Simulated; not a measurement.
The numbers below are computed, except where a source is named.
Problem. Neutral oganesson, [Rn] 5f14 6d10 7s2 7p6. Level of theory: non-relativistic Kohn-Sham, exchange-only PBE, spin-polarised, spherical densities, point nucleus (a radial shooting solver on a logarithmic mesh with Libxc functionals). Every spin shell is full or empty, so the densities are truly spherical. Functionals are evaluated on that one density, not self-consistently. Rank these exchange functionals by their error against the exact value of the orbitals, and give that value: LDA, B88, PW86, OPTX, AM05, B86b, G96, APBE, TPSS, revTPSS, r2SCAN, Tao-Mo, MVS.

Solution. Exact: -645.688 hartree. From best to worst, with 100 (|E| - |E exact|)/|E exact| (equal figures are ties): B88 +0.01, MVS -0.02, B86b -0.07, APBE +0.14, r2SCAN -0.30, G96 +0.45, TPSS -0.54, PW86 -0.54, Tao-Mo -0.85, revTPSS -0.90, OPTX +2.29, AM05 -3.09, LDA -3.22.

Cost: the calculation behind this took 0.4 s on one thread (processor not recorded).
